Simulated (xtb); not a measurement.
Intended: C₄H₉LiO (SMILES [Li][O]C(C)(C)C), singlet, at a GFN2-xTB geometry (such geometries of metal compounds can be far from the true shape), atoms displaced at random by about 0.06 Å a coordinate, xtb with GFN2-xTB.

xtb was given this input:
```
$ xtb mol.xyz --gfn 2 --chrg 0 --uhf 0 --ohess --iterations 3 --json

# file mol.xyz
15

Li     1.01168658     1.86940202     1.92305011
O      0.37426672     0.74999316     0.87090845
C     -0.00961361    -0.06072760    -0.05271871
C      1.05127935    -1.17906988    -0.42320780
C     -1.39365964    -0.63693681     0.35247148
C     -0.33262795     0.56547632    -1.47018668
H      0.66407672    -1.99828991    -1.03251648
H      1.26461397    -1.68006681     0.63643441
H      1.81778284    -0.72730477    -0.73428357
H     -1.12452725    -1.22180693     1.43927847
H     -1.77917940    -1.38573705    -0.22903548
H     -2.01456827     0.04071704     0.49788769
H      0.57608499     1.14514678    -1.78318001
H     -1.06784991     1.40457814    -1.25315521
H     -0.61520335    -0.05411426    -2.22475304
```

What the program printed (banner, timings and long lists left out):

```
          :  Broyden damping             0.4000000          :
          :  net charge                          0          :
          :  unpaired electrons                  0          :
          ...................................................

 iter      E             dE          RMSdq      gap      omega  full diag
   1    -17.6730968 -0.176731E+02  0.381E+00    2.08       0.0  T
   2    -17.7246672 -0.515704E-01  0.192E+00    2.89       1.0  T
   3    -17.7254064 -0.739243E-03  0.973E-01    2.68       1.0  T

   *** convergence criteria cannot be satisfied within 3 iterations ***

         #    Occupation            Energy/Eh            Energy/eV
      -------------------------------------------------------------
         1        2.0000           -0.6270670             -17.0634
       ...           ...                  ...                  ...
        10        2.0000           -0.4344214             -11.8212
        11        2.0000           -0.4290148             -11.6741
        12        2.0000           -0.4243531             -11.5472
        13        2.0000           -0.4059593             -11.0467
        14        2.0000           -0.4005982             -10.9008
ERROR STOP

Error termination. Backtrace:
        15        2.0000           -0.3368129              -9.1651
        16        2.0000           -0.3328153              -9.0564 (HOMO)
        17                         -0.2344492              -6.3797 (LUMO)
        18                         -0.0665467              -1.8108
        19                         -0.0617168              -1.6794
        20                          0.0191769               0.5218
        21                          0.0859578               2.3390
       ...                                ...                  ...
        33                          0.6362891              17.3143
      -------------------------------------------------------------
                  HL-Gap            0.0983661 Eh            2.6767 eV
             Fermi-level           -0.2836323 Eh           -7.7180 eV

########################################################################
[ERROR] Program stopped due to fatal error
-3- Single point calculation terminated
-2- xtb_calculator_singlepoint: Electronic structure method terminated
-1- scf: Self consistent charge iterator did not converge
########################################################################

abnormal termination of xtb
```

Q: Why isn't this the intended calculation, and what should change?

A: --iterations 3 is too few SCF cycles. The run doesn't converge: `-1- scf: Self consistent charge iterator did not converge`. Mend: leave the default.
```diff
-$ xtb mol.xyz --gfn 2 --chrg 0 --uhf 0 --ohess --iterations 3 --json
+$ xtb mol.xyz --gfn 2 --chrg 0 --uhf 0 --ohess --json
```
The mended run converges to -17.53013 Eh.
